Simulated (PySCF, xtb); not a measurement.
[(1R,2S)-2-fluorocyclopropyl]methanol (C4H7FO), SMILES OC[C@H]1C[C@@H]1F.

The structure is a stationary point at PBE-D3(BJ)/def2-SVP. The values are those of a single conformer.

The numbers are results of PySCF with C-PCM-ωB97X/def2-SVP, not measurements.

The values are the electrostatic part of the solvation free energy, E(continuum) − E(gas) at the gas-phase geometry, in a cavity of scaled van der Waals radii (PySCF's table); cavitation and dispersion terms are not included. In vacuum the orbital gap is 13.92 eV. The dipole moment in vacuum is 0.77 D.

| solvent | ε | ΔG(elec) (kcal/mol) | dipole (D) | gap (eV) |
|---|---|---|---|---|
| water | 78.36 | -6.4 | 0.96 | 14.27 |
| dichloromethane | 8.93 | -5.7 | 0.93 | 14.24 |
| 1-octanol | 9.86 | -5.8 | 0.94 | 14.24 |

For comparison, GFN2-xTB/ALPB(water) (xtb, at the GFN2-xTB geometry, all terms of that model) gives -5.9 kcal/mol.
